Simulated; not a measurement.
Reactions of C2H9InOSi, SMILES `[CH3][In]([CH3])[O][SiH3]`.

Calculated with an electronic-structure code (gas phase, PBE0-D4/def2-TZVP geometries, no zero-point term in ΔE). CBS: MP2 limit from def2 TZ/QZ plus the TZ coupled-cluster correction, frozen cores. This one scheme is used for every species. Functionals use def2-TZVPP. Triplets are unrestricted, without spin–orbit coupling. Elements past krypton have def2 core potentials. For In, Se outer-core shells are correlated without core-valence functions, which leaves a few kJ/mol of doubt a bond. Scalar relativity is left out up to krypton. Each species was taken in one conformer, which may not be the lowest.

```
                                                                                 reaction  B2PLYP (kJ/mol)  MP2/CBS(def2) (kJ/mol)  PBE-D4 (kJ/mol)
        `[CH3][In]([CH3])[O][SiH3]` + `CSC(C)N` → `[CH3][In]([NH2])[O][SiH3]` + `CSC(C)C`              -42                     -50              -35
                    `[CH3][In]([CH3])[O][SiH3]` + H–F → `[CH3][In]([CH3])[F]` + `O[SiH3]`              -23                      -8              -24
                  `[CH3][In]([CH3])[O][SiH3]` → `[CH2]` (triplet) + `[CH3][InH][O][SiH3]`              457                     487              470
                                     `[CH3][In]([CH3])[O][SiH3]` → `C[CH2][InH][O][SiH3]`               46                      50               41
                   `[CH3][In]([CH3])[O][SiH3]` + NH₃ → `N[SiH3]` + `[CH3][In]([CH3])[OH]`               69                      72               62
               `[CH3][In]([CH3])[O][SiH3]` + `NCF` → `FCN[SiH3]` + `[CH3][In]([CH3])[OH]`               73                      73               65
        `[CH3][In]([CH3])[O][SiH3]` + `CC(C)C` → `[CH3][In]([CH3])[C](C)(C)C` + `O[SiH3]`              127                     110              112
`[CH3][In]([CH3])[O][SiH3]` + `N=C(N)[SeH]` → `N=C(N)[Se][SiH3]` + `[CH3][In]([CH3])[OH]`               55                      46               33
                 `[CH3][In]([CH3])[O][SiH3]` + H₂Se → `[CH3][In]([CH3])[SeH]` + `O[SiH3]`              -53                     -57              -57
    `[CH3][In]([CH3])[O][SiH3]` + `CN(C)B(O)F` → `C[N](C)[In]([CH3])[O][SiH3]` + `CB(O)F`               67                      62               66
```

(1) Give the CCSD(T)/CBS values in the same order. (An estimate is asked.)

Largest T1 diagnostic: 0.014, for `C[N](C)[In]([CH3])[O][SiH3]`.

Answers

(1) The calculation gave: -48, -11, 469, 45, 72, 73, 115, 49, -52, 62 kJ/mol.

Wall-clock times of runs on species here (2 to 22 atoms): PBE-D4/def2-TZVPP single point (24 runs), 0.2 to 25 s each on 2 to 4 threads, plus one NVIDIA H100 GPU for 6 of the runs; PBE0-D4/def2-TZVPP single point (24 runs), 0.15 to 15 s each on 2 to 4 threads, plus one NVIDIA H100 GPU for 6 of the runs; PBE0-D4/def2-TZVP relaxation (24 runs), 0.76 s to 3.5 min each on 2 to 4 threads, plus one NVIDIA H100 GPU for 7 of the runs; PBE0-D4/def2-TZVP vibrational analysis (20 runs), 1.2 s to 4.4 min each on 2 to 4 threads, plus one NVIDIA H100 GPU for 5 of the runs. They ran on various AMD EPYC, Arm Neoverse and Intel Xeon processors (where recorded). Some hosts and some GPUs were shared, so the times are rough. The program was a development build.
